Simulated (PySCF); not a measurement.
Compound: C7H9BO.
Geometry (GFN2-xTB, Å), atoms numbered from 1 in this order:
```
atom  x, y, z in Å
C1     2.987   -0.362    0.360
O2     2.018    0.654    0.429
C3     0.687    0.404    0.223
C4    -0.096    1.528    0.338
B5    -1.592    1.702    0.206
C6    -2.548    0.554   -0.112
C7    -2.262   -0.759   -0.322
C8    -1.002   -1.398   -0.303
C9     0.253   -0.914   -0.074
H10    3.935    0.133    0.569
H11    3.036   -0.815   -0.636
H12    2.821   -1.141    1.112
H13    0.499    2.407    0.568
H14   -2.042    2.777    0.358
H15   -3.606    0.794   -0.184
H16   -3.087   -1.435   -0.536
H17   -1.045   -2.464   -0.505
H18    1.036   -1.659   -0.128
```

Jobs on this species (18 atoms, 64 electrons) with PySCF (density fitting). Hardware of each: an Intel Xeon Platinum 8259CL at 2.50 GHz with one thread (shared host). The host was shared with other jobs, so the times are rough. Peak memory is the resident size of the whole Python process, interpreter and libraries included.

Question: Rank these jobs by wall time, shortest first.
A. PBE0/cc-pVDZ, level shift 0.2 Eh; 6 singlets by full TDDFT, 5 Tamm–Dancoff triplets, polarisability; 171 basis functions
B. PBE0/MINI, grid level 3, start guess vsap; 1 singlet by TDA, 2 Tamm–Dancoff triplets, polarisability; 54 basis functions
C. PBE0/3-21G; spin–spin couplings from 10 perturbed nuclei, spin–dipole term for 1 of them; 99 basis functions
D. KT3/pcSseg-1, damping 0.2 at the start, DIIS from the seventh cycle; shieldings, ring-centre shieldings, charges and field gradients; 198 basis functions

Answer: B (11 s), C (18 s), A (43 s), D (1.8 min).

All jobs:

```json
{"level and settings": "PBE0/MINI, grid level 3, start guess vsap", "work": "1 singlet by TDA, 2 Tamm–Dancoff triplets, polarisability", "basis functions": "54", "SCF cycles": "12", "wall time": "11 s", "peak memory": "0.51 GiB"}
{"level and settings": "PBE0/3-21G", "work": "spin–spin couplings from 10 perturbed nuclei, spin–dipole term for 1 of them", "basis functions": "99", "SCF cycles": "14", "wall time": "18 s", "peak memory": "0.70 GiB"}
{"level and settings": "LC-wPBE/STO-3G, IEF-PCM cyclohexane, grid level 4, start guess sap", "work": "spin–spin couplings from 10 perturbed nuclei, spin–dipole term for 1 of them", "basis functions": "54", "SCF cycles": "12", "wall time": "29 s", "peak memory": "0.75 GiB"}
{"level and settings": "PBE0/cc-pVDZ, level shift 0.2 Eh", "work": "6 singlets by full TDDFT, 5 Tamm–Dancoff triplets, polarisability", "basis functions": "171", "SCF cycles": "12", "wall time": "43 s", "peak memory": "0.85 GiB"}
{"level and settings": "PBE0/pcSseg-1", "work": "shieldings, ring-centre shieldings, charges and field gradients", "basis functions": "198", "SCF cycles": "14", "wall time": "46 s", "peak memory": "0.88 GiB"}
{"level and settings": "PBE0/pcSseg-1, level shift 0.3 Eh, energy threshold 1e-06 Eh", "work": "shieldings, ring-centre shieldings, charges and field gradients", "basis functions": "198", "SCF cycles": "8", "wall time": "46 s", "peak memory": "0.86 GiB"}
{"level and settings": "PBE0/def2-SVPD", "work": "6 singlets by full TDDFT, 2 Tamm–Dancoff triplets, polarisability", "basis functions": "255", "SCF cycles": "14", "wall time": "57 s", "peak memory": "1.1 GiB"}
{"level and settings": "KT3/pcSseg-1, damping 0.2 at the start, DIIS from the seventh cycle", "work": "shieldings, ring-centre shieldings, charges and field gradients", "basis functions": "198", "SCF cycles": "26", "wall time": "1.8 min", "peak memory": "0.80 GiB"}
```

What do all jobs in the table cost together?

About 6.0 min; the longest takes about 30 % of that, and about 9.8 times as long as the shortest.
